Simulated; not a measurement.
## Molecular dynamics of C$_{3}$H$_{9}$BO$_{3}$

input.yaml

```yaml
crystal:
  periodic: [false, false, false]
  atoms:
    - { symbol: C, position_ang: [1.086382, -1.114078, 2.009712] }
    - { symbol: B, position_ang: [1.705653, -0.286351, 0.840146] }
    - { symbol: C, position_ang: [0.886537, 0.240649, -0.384281] }
    - { symbol: O, position_ang: [-0.511831, -0.234409, -0.361501] }
    - { symbol: C, position_ang: [-1.349113, 0.331177, -1.359011] }
    - { symbol: O, position_ang: [-1.365858, 1.763193, -1.117733] }
    - { symbol: O, position_ang: [-2.633069, -0.253952, -1.239048] }
    - { symbol: H, position_ang: [0.950935, -0.41974, 2.86896] }
    - { symbol: H, position_ang: [1.764924, -1.903809, 2.379672] }
    - { symbol: H, position_ang: [0.098643, -1.536772, 1.76791] }
    - { symbol: H, position_ang: [2.87562, 0.032129, 0.857483] }
    - { symbol: H, position_ang: [0.89597, 1.352011, -0.391696] }
    - { symbol: H, position_ang: [1.373123, -0.070123, -1.338208] }
    - { symbol: H, position_ang: [-1.009404, 0.105719, -2.388788] }
    - { symbol: H, position_ang: [-1.908829, 2.197628, -1.820318] }
    - { symbol: H, position_ang: [-2.882586, -0.226072, -0.278998] }
basis:
  gaussian: { orbitals: "6-31G" }
hamiltonian:
  xc: pbe
  dispersion: d4
md:
  timestep: 0.25
  n_steps: 100
  ensemble: nve
  temperature: 1000.0
  initial_velocities: maxwell_boltzmann
  seed: 376266
scf:
  lower_state_search: "off"
```

Command:

```bash
$ dft run input.yaml --threads 1 --pin off --max-ram 2048MiB --backend cpu --events-out ev --progress --plain --runs-dir out
```

It starts from a relaxed structure.

Output, in part (step lines, the closing report, with atoms numbered from 0):

```
md step     0: t =     0.00 fs  T =  1000.0 K  F+E_penalty+E_count = -10059.65341124 eV  E_kin = 1.809640 eV  conserved = -10057.84377125 eV  (17 SCF iters)
[... lines left out ...]
Total energy: -10058.68241406 eV, -369.6497606967 hartree
Atom 0 at     1.118567    -1.065845     2.138914 Å, force     0.542187     2.041141     0.416010 eV/Å
Atom 1 at     1.765885    -0.414877     0.889974 Å, force    -0.263636    -0.227127    -2.292681 eV/Å
Atom 2 at     0.902932     0.233046    -0.387197 Å, force     1.689804     0.007807     0.376611 eV/Å
Atom 3 at    -0.433965    -0.289792    -0.495708 Å, force    -2.060380     0.384742     0.462297 eV/Å
Atom 4 at    -1.352307     0.380060    -1.428118 Å, force    -2.136793     1.073432     3.556320 eV/Å
Atom 5 at    -1.496681     1.805067    -1.088478 Å, force     0.621403    -1.592668     0.944380 eV/Å
Atom 6 at    -2.726198    -0.224545    -1.235502 Å, force     2.843275    -0.827484     1.087019 eV/Å
Atom 7 at     1.197063    -0.175905     2.872526 Å, force    -0.253440    -0.800166    -0.397893 eV/Å
Atom 8 at     1.713960    -1.838297     2.601545 Å, force     0.352494    -0.638211     0.246604 eV/Å
Atom 9 at     0.079716    -1.323152     2.040788 Å, force    -0.806858    -0.267740    -0.046853 eV/Å
Atom 10 at     2.990573    -0.344926     0.768169 Å, force    -0.466359     0.245844     0.178200 eV/Å
Atom 11 at     1.024005     1.335069    -0.135040 Å, force    -0.767312    -0.260717    -0.155167 eV/Å
Atom 12 at     1.299011     0.164532    -1.444608 Å, force     0.681183    -0.114706     0.817279 eV/Å
Atom 13 at    -0.979406     0.231312    -2.375907 Å, force     0.601303    -0.303809    -2.965430 eV/Å
Atom 14 at    -1.500314     2.388579    -1.858067 Å, force     0.007451     0.335664    -1.000948 eV/Å
Atom 15 at    -2.534280    -0.846847    -0.419555 Å, force    -0.584322     0.943999    -1.225748 eV/Å
Dipole moment:     0.474385     0.119396    -0.107566 e Å
```

The steps, from the saved trajectory:

```tsv
time (fs)	T (K)	potential energy less start (eV)	conserved less start (meV/atom)
0.0	1000	0.000	0.00
0.8	937	0.114	0.03
1.5	788	0.385	0.11
2.2	647	0.642	0.17
3.0	583	0.757	0.15
3.8	577	0.768	0.09
4.5	565	0.788	0.07
5.2	511	0.887	0.07
6.0	414	1.062	0.10
6.8	308	1.254	0.14
7.5	249	1.362	0.18
8.2	272	1.320	0.16
9.0	357	1.166	0.11
9.8	453	0.991	0.09
10.5	534	0.845	0.10
11.2	601	0.724	0.10
12.0	654	0.627	0.08
12.8	677	0.586	0.07
13.5	665	0.608	0.10
14.2	647	0.641	0.12
15.0	645	0.643	0.10
15.8	638	0.655	0.07
16.5	600	0.726	0.09
17.2	544	0.828	0.11
18.0	492	0.921	0.10
18.8	434	1.026	0.09
19.5	357	1.165	0.11
20.2	280	1.305	0.14
21.0	242	1.374	0.16
21.8	269	1.325	0.15
22.5	348	1.181	0.12
23.2	436	1.022	0.08
24.0	485	0.932	0.06
24.8	477	0.949	0.08
```

The run went to its last step. The conserved energy stayed within 0.18 meV per atom of its start (net change 0.093 meV per atom), so the integration is sound. A run of 0.025 ps of so small a system gives no equilibrium averages. Limits of this set-up: no polarisation functions.

The same pairs are bonded in the first frame and the last. Pairs count as bonded within 1.25 times the sum of covalent radii (0.12 Å more for H–H).

Last frame:

```xyz
16
Properties=species:S:1:pos:R:3
C 1.119 -1.066 2.139
B 1.766 -0.415 0.890
C 0.903 0.233 -0.387
O -0.434 -0.290 -0.496
C -1.352 0.380 -1.428
O -1.497 1.805 -1.089
O -2.726 -0.225 -1.236
H 1.197 -0.176 2.873
H 1.714 -1.838 2.602
H 0.080 -1.323 2.041
H 2.991 -0.345 0.768
H 1.024 1.335 -0.135
H 1.299 0.165 -1.445
H -0.979 0.231 -2.376
H -1.500 2.389 -1.858
H -2.534 -0.847 -0.420
```

Time of the run: 5.4 min on 1 thread of Arm Neoverse V2, on a shared host, peak memory 0.14 GiB.
